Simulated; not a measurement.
Species: the plutonium ion Pu36+. Configuration: [Kr] 4d9 4f12 5d1 (not the ground configuration). Method: scalar-relativistic Kohn-Sham, BLYP, spin-polarised, spherical densities, point nucleus; open shells are filled with parallel spins first (spin-orbit coupling, left out, can overturn this in heavy ions); computed with a radial shooting solver on a logarithmic mesh with Libxc functionals.

Unscreened Slater integrals over Kohn-Sham orbitals (cm^-1). They are taken over the spin-up orbitals. Empty in this configuration: 5s.

integral    value
F0(5d,5d)  305080
F2(5d,5d)  160180
F4(5d,5d)  111380
F0(5d,4f)  377020
F2(5d,4f)  121330
F4(5d,4f)   63162
G1(5d,4f)   34627
G3(5d,4f)   38027
G5(5d,4f)   32578
F0(5d,4d)  374010
F2(5d,4d)  125260
F4(5d,4d)   65654
G0(5d,4d)   31184
G2(5d,4d)   39330
G4(5d,4d)   34085
F0(5d,4p)  375070
F2(5d,4p)  122600
G1(5d,4p)   31557
G3(5d,4p)   31581
F0(5d,5s)  323040
G2(5d,5s)  155850
F0(4f,4f)  628120
F2(4f,4f)  331170
F4(4f,4f)  215690
F6(4f,4f)  157660
F0(4f,4d)  605160
F2(4f,4d)  302280
F4(4f,4d)  196410
G1(4f,4d)  320110
G3(4f,4d)  217390
G5(4f,4d)  158670
F0(4f,4p)  611400
F2(4f,4p)  309840
G2(4f,4p)  253410
G4(4f,4p)  183710
F0(4f,5s)  415210
G3(4f,5s)   47137
F0(4d,4d)  593660
F2(4d,4d)  303110
F4(4d,4d)  205540
F0(4d,4p)  598790
F2(4d,4p)  307570
G1(4d,4p)  385870
G3(4d,4p)  245550
F0(4d,5s)  411520
G2(4d,5s)   49948
F0(4p,4p)  605430
F2(4p,4p)  315810
F0(4p,5s)  413290
G1(4p,5s)   41989
F0(5s,5s)  346880

Derived for the open shells (J is the average intra-shell exchange parameter used in DFT+U). 4d: Racah B = F2/49 - 5 F4/441 = 3856 cm^-1, C = 35 F4/441 = 16310 cm^-1, C/B = 4.23, F4/F2 = 0.678, J = (F2 + F4)/14 = 36330 cm^-1. 4f: F4/F2 = 0.651, F6/F2 = 0.476, J = (286 F2 + 195 F4 + 250 F6)/6435 = 27380 cm^-1. 5d: Racah B = F2/49 - 5 F4/441 = 2006 cm^-1, C = 35 F4/441 = 8840 cm^-1, C/B = 4.41, F4/F2 = 0.695, J = (F2 + F4)/14 = 19400 cm^-1.

The calculation behind this took 0.35 s of wall time on one thread of Arm Neoverse N1. The host was shared with other jobs, which can slow a run.
